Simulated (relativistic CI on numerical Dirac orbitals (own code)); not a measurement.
Calculated at this level of theory: Dirac-Coulomb-Breit CI, separate exchange-only KLI orbitals for each configuration, a model potential for QED, unscaled Slater integrals (own radial code, finite nucleus).

CI space (outside the closed core [Ne]): 3s²3p⁶3d, 3s²3p⁵3d², 3s3p⁶3d², 3s²3p⁶4s, 3s²3p⁶4p, 3s²3p⁶4d, 3s²3p⁵3d4s, 3s²3p⁶4f, 3s²3p⁵3d4p, 3s²3p⁵3d4d, 3s²3p⁵3d4f, 3s3p⁶3d4s, 3p⁶3d²4p, 3s3p⁶3d4p, 3s²3p⁶5s, 3s²3p⁶5p, 3s3p⁶3d4d, 3s²3p⁶5d, 3s3p⁶3d4f, 3s²3p⁶5f, 3s²3p⁶5g, 3p⁶3d³, 3p⁵3d⁴, 3p⁵3d³4s, 3p⁶3d²4s, 3p⁵3d²4s², 3p⁶3d²4d, 3p⁵3d³4d, 3p⁵3d²4s4d. Double excitations out of closed p, d and f shells are left out; levels of such configurations are missing from the list, as are those of other unlisted configurations, and high levels can miss mixing partners. These lack a partner that the ground configuration has and come out too high: 3s²3p⁵3d4p, 3s²3p⁵3d4f.

At this charge energies of transitions that change n are usually good to better than 1 %, and those within a shell (Δn = 0) to a few per cent.

Outline of the computed level scheme of Ac LXXI. Lowest level of each configuration: 3s²3p⁶3d ²D3/2 at 0.00 eV; 3s²3p⁵3d² ⁴D°3/2 at 324.11 eV; 3s3p⁶3d² ⁴F3/2 at 1476.13 eV.

Some strong electric-dipole decays among the lowest 45 levels: 3s²3p⁵3d² ²D°3/2 → 3s²3p⁶3d ²D3/2 (2.5e+13 s⁻¹); 3s3p⁶3d² ⁴P1/2 → 3s²3p⁵3d² ²P°3/2 (2.1e+13 s⁻¹); 3s²3p⁵3d² ²P°3/2 → 3s²3p⁶3d ²D5/2 (1.7e+13 s⁻¹); 3s²3p⁵3d² ²D°5/2 → 3s²3p⁶3d ²D5/2 (1.6e+13 s⁻¹); 3s3p⁶3d² ⁴F5/2 → 3s²3p⁵3d² ²G°7/2 (1.6e+13 s⁻¹); 3s²3p⁵3d² ²F°7/2 → 3s²3p⁶3d ²D5/2 (1.5e+13 s⁻¹); 3s²3p⁵3d² ²P°1/2 → 3s²3p⁶3d ²D3/2 (1.3e+13 s⁻¹); 3s3p⁶3d² ⁴F3/2 → 3s²3p⁵3d² ⁴D°3/2 (8.6e+12 s⁻¹).

LS names give the leading component of a level, which can be under half, so a name can repeat, a term be missing and a line seem to break the LS rules.

Cost: the run behind this took 2.5 s of wall time on one thread of AMD EPYC 9R45 (Zen 5). The host was shared with other jobs.
